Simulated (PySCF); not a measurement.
# Assignment exercise: C$_{5}$H$_{10}$O$_{4}$Si

Atom-mapped SMILES (the numbers label the heavy atoms): `[CH3:1][CH2:2][CH2:3][O:4][C:5](=[O:6])[C:7](=[O:8])[O:9][SiH3:10]` (H(Xn): hydrogen on atom n).

[PySCF 2.14.0 with density-fitted response routines: GFN2-xTB structure; GIAO PBE0/pcSseg-1 shieldings; relativity neglected; one computed conformer; averaged over atoms made equivalent by symmetry, fast rotation or ring inversion; gas phase]

δ = σ(ref) − σ, references computed at the same level: 13C (186.93 ppm) and 1H (31.72 ppm) against TMS.

**Question.** Assign these signals to the numbered atoms. 13C{1H} NMR (computed): δ 166.1, 165.2, 70.5, 25.7, 11.1.

**Answer.** 
| δ (ppm) | atoms | environment | reason |
| --- | --- | --- | --- |
| 166.1 | C5 | ester carbonyl carbon | it is a carbonyl in resonance with an O or N lone pair, the region of acids, esters and amides |
| 165.2 | C7 | carbonyl carbon | – |
| 70.5 | C3 | sp3 CH2 bonded to O | deshielded by the electronegative neighbour |
| 25.7 | C2 | sp3 CH2 | aliphatic region, no heteroatom directly attached |
| 11.1 | C1 | methyl carbon | a saturated carbon with 1 carbon neighbour and no heteroatom attached |

C5 and C7 lie closer than the usual error of such a calculation, so a measured spectrum could show them in the other order.

**Question.** Assign these signals to the numbered atoms. 1H NMR (400 MHz, computed): δ 4.93 (s, 3H), 4.39 (t, 2H), 1.76 (m, 2H), 0.99 (t, 3H).

**Answer.** 
| δ (ppm) | atoms | environment | reason |
| --- | --- | --- | --- |
| 4.93 | H(Si10) | hydrogen on a silicon bonded to O | – |
| 4.39 | H(C3) | hydrogen on an sp3 CH2 bonded to O | its carbon carries O, hence the downfield position |
| 1.76 | H(C2) | hydrogen on an sp3 CH2 | – |
| 0.99 | H(C1) | hydrogen on a methyl carbon | far from electronegative atoms and π systems |

Shifts are as computed. Against solution values, carbons near 30 ppm lie about +3 ppm off and those near 130 ppm about +5 ppm. Of 1211 compounds with measured shifts, 218 miss one by over three times the rms of a fit or turn the order of signals round; such compounds aren't used in these exercises. Multiplicities follow the n + 1 count of equivalent neighbours, as no J values were calculated; m marks all less simple cases, F and P coupling included.

Run time: the PBE0/pcSseg-1 NMR shielding run behind this (20 atoms in its input) took 90 s on one thread (processor not recorded).
